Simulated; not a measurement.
Species: the bromine ion Br3+. Configuration: [Ar] 3d10 4s2 4p2.

All-electron calculation, scalar-relativistic Kohn-Sham, PBE, spin-polarised, spherical densities, finite nucleus; open shells are filled with parallel spins first; Fermi nuclear charge, rms radius 4.1629 fm. Program: a radial shooting solver on a logarithmic mesh with Libxc functionals.

Energy parts (hartree):
| part | energy |
|---|---|
| total | -2603.89195 |
| kinetic | 2660.32667 |
| electron-nucleus | -6234.43147 |
| Hartree | 1061.22874 |
| exchange-correlation | -91.01589 |

Orbitals (lengths in bohr, moments of r in powers of bohr; <r^-3> diverges for s and p1/2; r(max) is where P^2 peaks; r(90%) holds 90 % of the orbital's charge):
orbital,occ.,eigenvalue (hartree),r(max),<r^-3>,r(90%)
1s up,1,-490.8686,0.02791,-,0.0764
1s down,1,-490.8624,0.02791,-,0.0764
2s up,1,-65.11344,0.1592,-,0.293
2s down,1,-65.11027,0.1592,-,0.293
2p up,3,-57.60133,0.1274,1357,0.270
2p down,3,-57.59563,0.1274,1357,0.270
3s up,1,-10.16164,0.4839,-,0.821
3s down,1,-10.15342,0.4840,-,0.820
3p up,3,-7.78839,0.4810,197.1,0.861
3p down,3,-7.77898,0.4811,197.2,0.860
3d up,5,-3.86256,0.4307,23.35,0.969
3d down,5,-3.85020,0.4306,23.44,0.963
4s up,1,-2.03037,1.375,-,2.25
4s down,1,-1.93822,1.362,-,2.26
4p up,2,-1.50429,1.541,21.18,2.59
4p down,0,-1.41099,1.533,21.24,2.63
4d up,0,-0.79780,2.077,1.592,3.68
4d down,0,-0.72309,2.157,1.428,3.84
5s up,0,-0.72593,3.299,-,4.91

The highest occupied level is 4p up at -40.934 eV. Summed over all electrons, <r^2> = 19.93 bohr^2, which gives a Langevin (diamagnetic) susceptibility term of -15.8 x 10^-6 cm^3/mol. Spin moment in Bohr magnetons: 2. The electron density at the nucleus is 4.5e+04 e/bohr^3 (large components only).

The calculation behind this took 0.13 s (wall time) on one thread (processor not recorded).
